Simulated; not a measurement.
Question: The mean radii <r> (bohr) of the occupied orbitals of an atom or ion are listed with their occupations. Method: scalar-relativistic Kohn-Sham, BLYP, spin-polarised, spherical densities, finite nucleus; Fermi nuclear charge, rms radius of each element as measured or else 0.836 A^(1/3) + 0.57 fm; computed with a radial shooting solver on a logarithmic mesh with Libxc functionals.

orbital  occ.      <r>
1s up       1  0.01366
1s down     1  0.01366
2s up       1  0.05733
2s down     1  0.05733
2p up       3  0.05340
2p down     3  0.05340
3s up       1   0.1479
3s down     1   0.1479
3p up       3   0.1521
3p down     3   0.1521
3d up       5   0.1383
3d down     5   0.1383
4s up       1   0.3203
4s down     1   0.3203
4p up       3   0.3450
4p down     3   0.3450
4d up       5   0.3580
4d down     5   0.3580
4f up       7   0.3546
4f down     7   0.3546
5s up       1   0.6676
5s down     1   0.6668
5p up       3   0.7519
5p down     3   0.7506
5d up       5   0.8844
5d down     5   0.8825
6s up       1    1.464
6s down     1    1.471
6p up       3    1.787
6p down     3    1.803
5f up       3    1.422
7p up       1    4.309

Name the element and its charge. Open shells, if any, are filled with parallel spins first.

Answer: Z = 92, uranium, charge +2: U2+ in [Rn] 5f3 7p1. The 1s radius gives Z: for a bare nucleus <r> = (2 gamma + 1)/(2Z) with gamma = sqrt(1 - (Z/c)^2), 0.01349 bohr for Z = 92, and screening makes it slightly larger (0.01366 here). The occupations add up to 90, and the charge is Z minus that.

Timing: the run behind this took 0.3 s on one thread (processor not recorded).
